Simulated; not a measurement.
Reactions of `NCSCO`.

Gas-phase electronic energies from the program, PBE0-D4/def2-TZVP geometries. CBS: MP2 limit from def2 TZ/QZ plus the TZ coupled-cluster correction, frozen cores. This one scheme is used for every species, atoms too. DFT in def2-TZVPP. B3LYP here is the variant with VWN-RPA as its local correlation; programs differ in this. Open shells (•) are unrestricted, without spin–orbit coupling. Spin–orbit coupling would lower the free atoms: a little for C, O, S. def2 core potentials past Kr. For In outer-core shells are correlated without core-valence functions, so the limit isn't a true one: a few kJ/mol of doubt a bond, and 10 to 20 or more in all where bonds break to atoms. Each species was taken in one conformer, which may not be the lowest.

| reaction | ωB97X-V (kJ/mol) | CCSD/CBS(def2) (kJ/mol) | r2SCAN-D4 (kJ/mol) | B3LYP-D4 (kJ/mol) |
| --- | --- | --- | --- | --- |
| `NCSCO` + `CB(O)S` → `CB(O)SCO` + `NCS` | 23 | 22 | 25 | 24 |
| `NCSCO` + `[NH2][AlH2]` → `OC[NH][AlH2]` + `NCS` | 24 | 24 | 31 | 27 |
| `NCSCO` → 2 C• + 7 H• + N• + O• + S• | 4347 | 4259 | 4332 | 4333 |
| `NCSCO` + H₂ → `CSCN` + H₂O | -96 | -108 | -94 | -96 |
| `NCSCO` + H–F → `NCSCF` + H₂O | 9 | 12 | 12 | 10 |
| `NCSCO` + H₂ → `CSCO` + NH₃ | -90 | -97 | -87 | -88 |
| `NCSCO` + `[OH][InH2]` → `NC[O][InH2]` + `OCS` | 35 | 37 | 39 | 35 |
| `NCSCO` + SiH₄ → `OCSC[SiH3]` + NH₃ | -59 | -66 | -62 | -60 |
| `NCSCO` + `[OH][AlH][OH]` → `N[CH2][Al]([OH])[OH]` + `OCS` | 4 | 0 | 6 | 5 |

Question: Give the CCSD(T)/CBS values in the same order. (Best estimate.)

Answer: The calculation gave: 22, 27, 4333, -104, 14, -92, 39, -67, 3 kJ/mol.

Largest T1 diagnostic: 0.017, for `[OH][InH2]`.

Wall times of runs on species here (2 to 13 atoms): PBE0-D4/def2-TZVPP single point (20 runs), 0.05 to 6 s each on 2 to 4 threads, plus one NVIDIA H100 GPU for one of the runs; PBE0-D4/def2-TZVP vibrational analysis (15 runs), 0.15 s to 3.2 min each on 2 to 4 threads. They ran on various AMD EPYC, Arm Neoverse and Intel Xeon processors (where recorded). Some hosts and some GPUs were shared, so the times are rough. The program was a development build.
